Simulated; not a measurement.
Program: an electronic-structure code. Geometries: PBE0-D4/def2-TZVP. ΔE: electronic, gas phase. CCSD(T)/CBS is the MP2 limit (def2-TZVPP, def2-QZVPP) plus CCSD(T) − MP2 in def2-TZVPP, frozen cores. This one scheme is used for every species. DFT in def2-TZVPP. B3LYP here is the variant with VWN-RPA as its local correlation; programs differ in this. One conformer a species, not always the lowest.

Consider the ligand exchange at the Si–C bond: `[SiH3][SiH2]CS` + `OCF` → `FCO[SiH2][SiH3]` + CH₃SH.

```
             level  ΔE (kcal/mol)  difference from CCSD(T)/CBS
            PBE-D4          -16.4                          2.5
         r2SCAN-D4          -19.2                         -0.3
           PBE0-D4          -17.2                          1.7
          B3LYP-D4          -19.9                         -1.0
           ωB97X-V          -19.6                         -0.7
           ωB97M-V          -19.2                         -0.3
            B2PLYP          -20.2                         -1.3
            r2SCAN          -19.2                         -0.3
              PBE0          -17.4                          1.5
     HF/def2-TZVPP          -23.6                         -4.7
    MP2/def2-TZVPP          -18.9                          0.0
SCS-MP2/def2-TZVPP          -20.0                         -1.1
   CCSD/def2-TZVPP          -19.7                         -0.8
     HF/def2-QZVPP          -23.9                         -5.0
SCS-MP2/def2-QZVPP          -20.0                         -1.1
     MP2/CBS(def2)          -18.8                          0.1
       CCSD(T)/CBS          -18.9                            0
```

Largest T1 diagnostic among the species: 0.013.

In def2-TZVPP, CCSD(T) changes the Hartree–Fock value by +4.6 kcal/mol (the triples alone add +0.7 kcal/mol) and MP2 changes it by +4.7 kcal/mol. From PBE to PBE0 (25 % exact exchange), in def2-TZVPP and without D4, ΔE moves by −0.7 kcal/mol.

CCSD(T)/CBS has its own doubt, a few kJ/mol and more with outer-core shells, so smaller differences from it don't rank the levels.

Wall-clock times of runs on species here (6 to 12 atoms): PBE-D4/def2-TZVPP single point (4 runs), 0.4 to 2.8 s each; B97M-V/def2-TZVPP single point (2 runs), 0.9 to 2.7 s each; B3LYP-D4/def2-TZVPP single point (4 runs), 0.5 to 5.5 s each; PBE0-D4/def2-TZVP relaxation (4 runs), 2.7 to 45 s each; MP2/def2-QZVPP single point (3 runs), 4.3 to 29 s each; CCSD(T)/def2-TZVPP single point (4 runs), 1.4 s to 3.6 min each. They ran on 2 to 4 threads of various Arm Neoverse and Intel Xeon processors (where recorded). Some hosts were shared, and the program was a development build.
